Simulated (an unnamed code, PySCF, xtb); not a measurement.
Pair of molecules: H2O (SMILES O) (first 3 atoms) with CHF3 (SMILES FC(F)F); geometry from B3LYP-D3(BJ)/def2-TZVP, rigid monomers moved along the line of their centres of mass till O1···H8 is 2.51 Å.
(charge 0, multiplicity 1):
```xyz
8

O      0.208    -0.057     0.033
H      0.331     0.773    -0.439
H      0.694    -0.718    -0.472
F      0.620     1.139     3.995
C      0.228    -0.092     3.618
F     -0.895    -0.395     4.290
F      1.184    -0.963     3.988
H      0.068    -0.130     2.541
```

Interaction energies are E(AB) − E(A) − E(B) at the monomers' geometry in the complex; basis-set methods are counterpoise corrected.

Codes used: unnamed code (Gaussian basis) for Hartree–Fock, density functionals and correlated methods; PySCF for the dispersion terms; xtb for the GFN methods. Values without a source in brackets are computed.

**Question.** One of these levels gives -2.93 kcal/mol for the interaction energy. Name it.
A. r2SCAN-D4/def2-TZVPPD
B. PBE0-D3(BJ)/def2-TZVPPD
C. GFN2-xTB

**Answer.** A, r2SCAN-D4/def2-TZVPPD. The others give -3.83 (GFN2-xTB), -3.28 (PBE0-D3(BJ)/def2-TZVPPD)

The unnamed code is a first-principles code.
